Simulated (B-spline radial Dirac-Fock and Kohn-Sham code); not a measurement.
Binding energies of Cf⁺ in different valence configurations

Level of theory: Dirac-Fock ΔSCF + Breit + QED; a radial atomic solver. The model has no electron correlation.

Reference: the tabulated ground configuration [Rn] 5f10 7s1, with 3s 6779.7 eV, 3p1/2 6365.6 eV, 4s 1832.2 eV, 5p1/2 353.8 eV, 5p3/2 270.7 eV, 6p3/2 32.16 eV, Kα1 115029.7 eV, Kβ1 129809.3 eV, Lα1 15656.4 eV, Lβ2 18969.5 eV.

Shifts from the reference in eV.

```
   configuration  average energy     3s  3p1/2     4s  5p1/2  5p3/2  6p3/2    Kα1    Kβ1    Lα1    Lβ2
       [Rn] 5f11           +3.40  -7.42  -7.38  -7.43  -7.23  -7.11  -4.25  +0.40  +0.72  +0.29  +0.29
[Rn] 5f9 7s1 7p1           +5.24  +9.80  +9.77  +9.78  +9.46  +9.28  +5.79  -0.45  -0.83  -0.33  -0.29
   [Rn] 5f10 7p1           +3.64  +1.59  +1.60  +1.59  +1.60  +1.60  +1.49  +0.02  +0.02   0.00   0.00
    [Rn] 5f9 7s2           +1.54  +8.35  +8.29  +8.33  +7.99  +7.81  +4.44  -0.44  -0.81  -0.33  -0.29
```

Values without a named source are computed, but for edge energies of neutral atoms, which are taken from tables.
